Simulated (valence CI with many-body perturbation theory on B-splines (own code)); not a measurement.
**Which ion has this spectrum?**

A relativistic CI+MBPT calculation for an atom or ion with 7 electrons gives these levels (Ry):

| J | Parity | E | g |
| --- | --- | --- | --- |
| 3/2 | odd | 0.0 | 1.24 |
| 3/2 | odd | 1113.1 | 1.38 |
| 5/2 | odd | 1113.6 | 1.09 |
| 1/2 | odd | 1123.0 | 0.50 |
| 5/2 | even | 1150.9 | 1.36 |
| 1/2 | even | 1167.3 | 1.85 |
| 3/2 | even | 1167.7 | 1.12 |
| 1/2 | even | 1505.3 | 1.94 |
| 1/2 | odd | 1517.2 | 0.60 |
| 3/2 | odd | 1845.2 | 1.29 |
| 3/2 | even | 1856.3 | 0.76 |
| 5/2 | even | 1916.9 | 1.16 |
| 3/2 | odd | 2245.4 | 1.24 |
| 3/2 | even | 2272.8 | 1.55 |

The energies are calculated, and their last digits are not significant.

Problem. Which is it?
A. Lv109+
B. Ts110+
C. Mc108+
D. Og111+

Solution. D. Og111+, ground level (2s^2 2p1/2^2 2p3/2) J=3/2.

The run behind this took 81 s of wall time on one thread of Arm Neoverse V1. The host was shared with other jobs.
